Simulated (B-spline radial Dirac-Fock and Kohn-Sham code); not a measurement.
# Compton profile of Hs³⁺

System: hassium as Hs³⁺, configuration [Rn] 5f14 6d4 7s1 (predicted ground configuration).

Input of the calculation (task.json; shells as n, l, electrons):

```json
{"items": [{
  "Z": 108,
  "q": 3,
  "cfg": [[1, 0, 2], [2, 0, 2], [2, 1, 6], [3, 0, 2], [3, 1, 6], [3, 2, 10], [4, 0, 2], [4, 1, 6], [4, 2, 10], [4, 3, 14], [5, 0, 2], [5, 1, 6], [5, 2, 10], [5, 3, 14], [6, 0, 2], [6, 1, 6], [6, 2, 4], [7, 0, 1]],
  "A": 269,
  "rrms": 5.9666,
  "do": ["scatter"],
  "s": [0.0, 0.05, 0.1, 0.15, 0.2, 0.25, 0.3, 0.35, 0.4, 0.45, 0.5, 0.6, 0.7, 0.8, 0.9, 1.0, 1.1, 1.2, 1.4, 1.6, 1.8, 2.0, 2.5, 3.0, 3.5, 4.0, 5.0, 6.0],
  "pz": [0, 0.1, 0.14, 0.18, 0.25, 0.34, 0.46, 0.63, 0.85, 1.2, 1.6, 2.1, 2.9, 3.9, 5.3, 7.2, 9.8, 13.0, 18.0, 24.0, 33.0],
  "hv_scatter": [2000, 5000, 8047.8, 10000, 17479.3, 20000, 30000, 500000]
}]}
```

Launch: `python xray_run.py task.json out`

The computed values come from a radial atomic solver: the impulse approximation on Dirac-Fock orbitals of the configuration average with a finite nucleus. pz is in atomic units of momentum; subshell profiles are per electron, for a selection of subshells; open shells are spread over both j values by their weights.

```tsv
pz	J total	J 3d3/2	J 5f5/2	J 6p3/2	J 7s1/2
0.63	9.263	0.0198	0.103	0.292	0.201
0.85	8.791	0.0198	0.103	0.264	0.0892
1.2	7.931	0.0198	0.103	0.194	0.0699
1.6	6.870	0.0198	0.103	0.110	0.0521
2.1	5.857	0.0198	0.0995	0.0430	0.0189
2.9	4.908	0.0198	0.0874	0.0175	0.00643
3.9	3.916	0.0198	0.0634	0.0157	0.00520
5.3	2.714	0.0197	0.0314	0.00609	0.00145
7.2	1.871	0.0196	0.00895	0.00197	0.000792
9.8	1.333	0.0193	0.00234	0.00153	0.000387
13	0.8865	0.0181	0.00204	0.000420	0.000110
18	0.4978	0.0145	0.00122	0.000224	7.99e-05
24	0.2786	0.00936	0.000406	0.000113	1.82e-05
33	0.1353	0.00390	6.72e-05	2.04e-05	9.97e-06
```

Q: What is the peak value J(0), and which subshell contributes most to it?

A: J(0) = 10.32. The 6p3/2 subshell gives the largest part, 12 %.

Mean momentum ⟨p⟩ by subshell (a.u.): 1s1/2 159, 2s1/2 56.1, 2p1/2 71.7, 2p3/2 50.1, 3s1/2 26.6, 3p1/2 31.5, 3p3/2 25.1, 3d3/2 30.1, 3d5/2 28.6, 4s1/2 14.3, 4p1/2 16.2, 4p3/2 13.6, 4d3/2 15.4, 4d5/2 14.7, 4f5/2 16.5, 4f7/2 16.2, 5s1/2 7.61, 5p1/2 8.25, 5p3/2 7.00, 5d3/2 7.33, 5d5/2 7.01, 5f5/2 6.50, 5f7/2 6.34, 6s1/2 3.45, 6p1/2 3.56, 6p3/2 2.82, 6d3/2 2.43, 6d5/2 2.28, 7s1/2 1.29.
